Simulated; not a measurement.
Reactions of `BN(C(C)C)[SiH](C)C`.

Isolated molecules relaxed with PBE0-D4/def2-TZVP; ΔE leaves out vibrations. CCSD(T)/CBS adds triple-zeta CCSD(T) − MP2 to the extrapolated MP2 energy (def2 sets, frozen cores). This one scheme is used for every species, atoms too. For atomizations the MP2-based limit and the directly extrapolated one differ by several kJ/mol either way, and by 10 to 25 for some Ge, Se and Sn compounds, so smaller differences from it don't rank the levels. DFT in def2-TZVPP. B3LYP here is the variant with VWN-RPA as its local correlation; programs differ in this. Open shells (•) are unrestricted, without spin–orbit coupling. Spin–orbit coupling would lower the free atoms: a little for B, C, Si. def2 core potentials past Kr. For Ge, I outer-core shells are correlated without core-valence functions, so the limit isn't a true one: a few kJ/mol of doubt a bond, and 10 to 20 or more in all where bonds break to atoms. Scalar relativity is left out up to krypton. One conformer a species, not always the lowest.

| reaction | B3LYP-D4 (kcal/mol) | ωB97X-V (kcal/mol) | MP2/CBS(def2) (kcal/mol) | ωB97M-V (kcal/mol) | CCSD(T)/CBS(def2) (kcal/mol) |
| --- | --- | --- | --- | --- | --- |
| `BN(C(C)C)[SiH](C)C` + `CC(C)CO` → `C[SiH](C)CO` + `BN(C(C)C)C(C)C` | 22.5 | 22.5 | 24.2 | 22.9 | 23.3 |
| `BN(C(C)C)[SiH](C)C` + `C[CH](C)[GeH3]` → `C[SiH](C)[GeH3]` + `BN(C(C)C)C(C)C` | 14.6 | 14.3 | 17.6 | 15.4 | 15.8 |
| `BN(C(C)C)[SiH](C)C` + HI → `C[SiH](C)I` + `BNC(C)C` | -13.3 | -13.8 | -15.8 | -13.4 | -14.2 |
| `BN(C(C)C)[SiH](C)C` → `BNC(C)C` + `C[Si]C` | 63.5 | 67.2 | 70.3 | 64.2 | 65.5 |
| `BN(C(C)C)[SiH](C)C` → B• + 5 C• + 16 H• + N• + Si• | 2218.2 | 2218.5 | 2228.2 | 2220.8 | 2210.3 |
| `BN(C(C)C)[SiH](C)C` + `[NH2][AlH2]` → `C[CH](C)[AlH][NH2]` + `BN[SiH](C)C` | -8.5 | -7.8 | -8.4 | -8.6 | -8.2 |

Largest T1 diagnostic: 0.014, for B•.

Wall times of runs on species here (2 to 24 atoms): PBE0-D4/def2-TZVPP single point (13 runs), 0.35 to 10 s each on 2 to 4 threads, plus one NVIDIA H100 GPU for 4 of the runs; PBE0-D4/def2-TZVP vibrational analysis (8 runs), 3.6 s to 12 min each on 2 to 4 threads, plus one NVIDIA H100 GPU for one of the runs. They ran on various AMD EPYC, Arm Neoverse and Intel Xeon processors (where recorded). Some hosts and some GPUs were shared with other jobs. The program was a development build.
